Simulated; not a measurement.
Species: Rn IV. Configuration: [Hg] 6p3. Method: Dirac Kohn-Sham, Slater X-alpha with alpha = 0.647, spin-unpolarised, spherical densities, finite nucleus; open shells are shared between the two j in proportion to 2j + 1; Fermi nuclear charge, rms radius 5.6915 fm; computed with a radial shooting solver on a logarithmic mesh with Libxc functionals.

X-ray form factor f0, the Fourier transform of the density (f0(0) = 83):

sin(theta)/lambda (1/angstrom)  f0 (electrons)
0.05                                    82.116
0.1                                     79.681
0.15                                    76.214
0.2                                     72.282
0.25                                    68.302
0.3                                     64.490
0.4                                     57.609
0.5                                     51.674
0.6                                     46.580
0.8                                     38.499
1                                       32.357
1.25                                    26.305
1.5                                     21.688
2                                       16.160

Run time: the run behind this needed 0.16 s of wall time on one thread (processor not recorded).
